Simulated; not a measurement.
Reactions of `[O]1[SiH2][GeH2]1`.

Isolated molecules relaxed with PBE0-D4/def2-TZVP; ΔE leaves out vibrations. CBS: MP2 limit from def2 TZ/QZ plus the TZ coupled-cluster correction, frozen cores. This one scheme is used for every species. def2 core potentials past Kr. For Br, Ge, In outer-core shells are correlated without core-valence functions, which leaves a few kJ/mol of doubt a bond. Scalar relativity is left out up to krypton. One conformer a species, not always the lowest.

Order these by ΔE at CCSD(T)/CBS, lowest first. (Estimate.)
A. `[O]1[SiH2][GeH2]1` + `C[N](C)[InH][OH]` → `O[SiH]1[O][GeH2]1` + `C[N](C)[InH2]`
B. `[O]1[SiH2][GeH2]1` + `ClC1CO1` → `Cl[SiH]1[O][GeH2]1` + `C1CO1`
C. `[O]1[SiH2][GeH2]1` + `NCF` → `[NH2][GeH]1[O][SiH2]1` + `CF`
D. `[O]1[SiH2][GeH2]1` + `F[SiH](F)[SiH3]` → `F[SiH]1[O][GeH2]1` + `F[SiH2][SiH3]`
E. `[O]1[SiH2][GeH2]1` + `FCOC(F)[SiH3]` → `F[CH2][GeH]1[O][SiH2]1` + `OC(F)[SiH3]`
F. `[O]1[SiH2][GeH2]1` + `CBr` → `[CH3][GeH]1[O][SiH2]1` + HBr

B (-158.7 kJ/mol), A (-73.4 kJ/mol), F (-55.6 kJ/mol), C (-45.1 kJ/mol), E (-13.7 kJ/mol), D (+1.2 kJ/mol).

Largest T1 diagnostic: 0.017, for `C[N](C)[InH2]`.

Wall-clock times of runs on species here: PBE0-D4/def2-TZVP vibrational analysis (16 runs), 3.5 s to 2.3 min each. They ran on 2 to 4 threads of various AMD EPYC, Arm Neoverse and Intel Xeon processors (where recorded), plus one NVIDIA H100 GPU for one of the runs. Some shared hosts and GPUs; development build.
